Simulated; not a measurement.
Results of a calculation; reference values are marked as such.
Exchange energies: the exact (Fock) value of the Kohn-Sham orbitals and density-functional approximations, as 100 (|E| - |E exact|)/|E exact|, negative where the magnitude is too small. Species: No+ [Rn] 5f14 7s1; V19+ [He] 2s2; B+ [He] 2s2. Level of theory: non-relativistic Kohn-Sham, exchange-only PBE, spin-polarised, spherical densities, point nucleus (a radial shooting solver on a logarithmic mesh with Libxc functionals). Every spin shell is full or empty, so the densities are truly spherical. Functionals are evaluated on that one density, not self-consistently.

functional            No+      V19+        B+
exact (hartree)  -511.554  -18.2367  -3.47878
LDA                 -3.36    -12.44    -12.95
B88                 +0.09     -0.09     -0.14
revPBE              -0.22     +0.26     +0.31
PW91                +0.08     -0.57     -0.60
PW86                -0.43     +0.76     +0.77
SOGGA               -1.59     -5.25     -5.44
G96                 +0.52     -0.04     -0.16
EV93                -0.53     +4.37     +4.76
revTPSS             -0.85     +0.34     +0.30
MS2                 -0.64     +0.55     +0.60
TASK                -1.63     -3.40     -2.49

Run times: 3 timed runs behind this took 0.12 to 0.52 s of wall time each, on one thread (processor not recorded).
